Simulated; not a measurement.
Input:

Input:
```yaml
crystal:
  periodic: [false, false, false]
  atoms:
    - {symbol: Cu, position_ang: [-0.00000000, -0.00000000, -0.41954120]}
    - {symbol: F, position_ang: [0.00000000, 0.00000000, 1.35185499]}
basis:
  gaussian:
    orbitals: def2-TZVPD
hamiltonian:
  xc: {name: B2GP-PLYP}
magnetization: {spin_polarized: false}
correlation: {electrons: outside_noble_gas}
```

Q: Predict the final energy.

A: -1739.92180 Eh (B2GP-PLYP/def2-TZVPD). The basis has 88 functions.
